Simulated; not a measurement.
Job for the program: U-PBE/cc-pVTZ on BFH4O (SMILES BF.O), a point of a bond scan (R = 2.401 Å).

Input:
```yaml
crystal:
  periodic: [false, false, false]
  atoms:
    - {symbol: B, position_ang: [-0.69712148, 0.24214872, 0.15347662]}
    - {symbol: H, position_ang: [-1.16980046, 0.54014694, 2.48861018]}
    - {symbol: H, position_ang: [-1.54976694, -0.17853158, -0.57952617]}
    - {symbol: F, position_ang: [0.15679436, 1.16836710, -0.40105240]}
    - {symbol: O, position_ang: [0.34632678, -1.19622151, 0.24625223]}
    - {symbol: H, position_ang: [1.12413546, -0.97129229, 0.77640151]}
    - {symbol: H, position_ang: [0.66293638, -1.39759941, -0.64584812]}
basis:
  gaussian:
    orbitals: cc-pVTZ
hamiltonian:
  xc: {name: PBE}
magnetization: {spin_polarized: true, initial_magnetization: 0}
```

It printed:

```
WARN dft: RAYON_NUM_THREADS=1 ignored (pool sized by the plan → 1); use --threads N
Functional definition: PBE
integrals: 0.04 GiB planned
765 factors; their error is unknown
mean field: 0.48 GiB planned
mean field evaluation 1: about -5494.8869 eV, gradient 3.9e1 eV
mean field evaluation 2: about -5483.8527 eV, gradient 6.9e1 eV
mean field evaluation 4: about -5498.6701 eV, gradient 7.9e0 eV
mean field evaluation 8: about -5499.3796 eV, gradient 3.6e-2 eV
mean field evaluation 16: about -5499.3521 eV, gradient 8.8e-5 eV
mean field -5499.35214295 eV, -202.0974636588 hartree, gradient 1.6e-5 eV, S^2 0.000000; 1 other end points of the search recorded, 0 dependent functions left out
reference -5499.35217792 eV, -202.0974649438 hartree; 13, 13 occupied and 133, 133 virtual orbitals, 765 factors
Total energy: -5499.35217792 eV, -202.0974649438 hartree
```

Self-consistency was reached.

Cost: roughly 4 core-seconds.
